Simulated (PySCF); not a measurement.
## Rn⁶¹⁺ (radon, charge +61) across methods

[Ar] 3d7, high-spin 4F determinant. All numbers are calculated (PySCF 2.14, the non-relativistic Hamiltonian (point nucleus), in an uncontracted even-tempered set (16 s from 17 bohr⁻², ratio 2.5; 10 p from 22 bohr⁻², ratio 2.5; 7 d from 22 bohr⁻², ratio 2.5; 4 f from 86 bohr⁻², ratio 2.7; 3 g from 130 bohr⁻², ratio 2.7)).

```csv
method,E (hartree),mean ε 3p β (eV),mean ε 3d α (eV),mean ε 3d β (eV),Σ⟨r²⟩ (bohr²),⟨S²⟩
PBE0,-18429.52,-6982.4,-6620.5,-6599.9,0.4803,3.750
r2SCAN,-18430.28,-6969.8,-6606.8,-6587.4,0.4803,3.750
PBEsol,-18424.59,-6960.6,-6597.5,-6577.6,0.4805,3.750
LDA,-18419.15,-6959.9,-6597.1,-6576.1,0.4806,3.750
UHF,-18429.14782,-7042.2,-6685.4,-6659.5,0.4802,3.750
PBE,-18429.17,-6961.6,-6598.3,-6579.4,0.4804,3.750
```

(1) Estimate the same row for BHandHLYP.

A non-relativistic calculation at this Z misses sizeable relativistic shifts. Spin-orbit coupling is strong in this species (close to jj coupling), so the high-spin LS determinant is a model state, not a physical level.

Answers

(1) E (hartree) = -18430.47; mean ε 3p β (eV) = -7002.7; mean ε 3d α (eV) = -6642.5; mean ε 3d β (eV) = -6620.5; Σ⟨r²⟩ (bohr²) = 0.4803; ⟨S²⟩ = 3.750.
